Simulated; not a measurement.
Values are calculated unless marked as measured or tabulated.
Species: I21+. Configuration: [Ar] 3d10 4s1 4p3 (not the ground configuration). Code: a radial shooting solver on a logarithmic mesh with Libxc functionals. Model: Dirac Kohn-Sham, exchange-only B88, spin-unpolarised, spherical densities, finite nucleus; open shells fill j = l - 1/2 first; Fermi nuclear charge, rms radius 4.75 fm.

X-ray form factor f0, the Fourier transform of the density (f0(0) = 32):

| sin(theta)/lambda (1/angstrom) | f0 (electrons) |
|---|---|
| 0.05 | 31.927 |
| 0.1 | 31.711 |
| 0.15 | 31.358 |
| 0.2 | 30.877 |
| 0.25 | 30.283 |
| 0.3 | 29.590 |
| 0.4 | 27.978 |
| 0.5 | 26.180 |
| 0.6 | 24.319 |
| 0.8 | 20.753 |
| 1 | 17.641 |
| 1.25 | 14.402 |
| 1.5 | 11.758 |
| 2 | 8.061 |

The calculation behind this took 0.13 s of wall time on one thread (processor not recorded).
